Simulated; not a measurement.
Relaxation of ClH4OPZn (8 atoms, charge 0, multiplicity 1), to a largest force component of 0.03 eV/Å in at most 50 steps.

Theory: RKS B3LYP/def2-SVP.

```xyz
8
Properties=species:S:1:pos:R:3:forces:R:3
Zn -0.976 -0.476 -0.459 0.03 0.05 -0.01
Cl 0.482 0.397 2.533 -1.05 -0.04 0.06
O 0.211 -0.207 -1.763 -0.04 -0.01 -0.05
H 1.094 -0.569 -1.623 0.04 0.00 0.05
P -2.670 -0.670 1.071 -0.05 -0.11 0.01
H -3.763 -0.687 0.144 0.09 0.00 0.04
H -2.557 -2.098 1.137 -0.04 0.07 0.01
H -0.852 0.363 2.650 1.03 0.03 -0.10
```

**Question.** Where does it end, and by what steps?

**Answer.** It converged. The force dipped under the threshold on the way, but the program's further checks kept it going. After 16 steps the energy has fallen by 0.059 eV; H4 moved furthest, 0.51 Å.

```csv
step,energy less start (eV),largest force component (eV/Å),accepted
0,0.0000,1.048,yes
1,0.0070,1.354,no
2,-0.0248,0.550,yes
3,-0.0334,0.331,yes
4,-0.0381,0.622,yes
5,-0.0464,0.170,yes
6,-0.0516,0.158,yes
7,-0.0564,0.017,yes
8,-0.0452,0.826,no
9,-0.0569,0.058,yes
10,-0.0571,0.130,yes
11,-0.0575,0.059,yes
12,-0.0581,0.018,yes
13,-0.0585,0.052,yes
14,-0.0587,0.033,yes
15,-0.0588,0.022,yes
16,-0.0589,0.024,yes
```

```xyz
8
Properties=species:S:1:pos:R:3
Zn -0.956 -0.650 -0.327
Cl 0.535 0.642 2.137
O 0.268 -0.545 -1.627
H 1.097 -0.136 -1.346
P -2.691 -0.893 1.163
H -3.703 -0.414 0.274
H -2.929 -2.271 0.867
H -0.654 0.318 2.549
```

Time of the run: 52 s on 2 threads of Arm Neoverse V1 (shared host), peak memory 0.23 GiB.
